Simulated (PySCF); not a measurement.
Method: PySCF 2.14.0, delta-SCF UKS SCAN, pcX-2 on the ionised atom, pcseg-1 elsewhere, spin-free X2C. Geometries: GFN2-xTB; isolated species, one conformer each. Values against the vacuum level.

Task: Rank by computed C 1s binding energy, lowest first.
A. C2 in `[CH2:1]=[CH:2][CH:3]([C:4]#[N:5])[C:6]#[N:7]`
B. C1 in `[CH3:1][n:2]1[cH:3][n:4][n:5][c:6]1[Cl:7]`
C. C2 in `[OH:1][CH2:2]/[P:3]=[CH:4]\[F:5]`
D. C4 in `[CH3:1][n:2]1[n:3][cH:4][c:5]([Cl:6])[n:7]1`
E. C1 in `[CH3:1][CH2:2][P:3]([CH3:4])[PH2:5]`

Result: E (290.58 eV), D (291.41 eV), A (291.95 eV), C (292.26 eV), B (293.08 eV).

From the lowest up, the atoms are bonded to: C and 3 H (290.58); N (aromatic in the SMILES), C (aromatic in the SMILES) and H (291.41); C (double bond), C and H (291.95); O, 2 H and P (292.26); N and 3 H (293.08).

Run times: 5 timed runs behind this (inputs of 9 to 15 atoms) took 32 s to 3.4 min of wall time each (median 71 s), on one thread of Arm Neoverse V1 or Arm Neoverse V2 (where recorded). Some hosts were shared with other jobs.
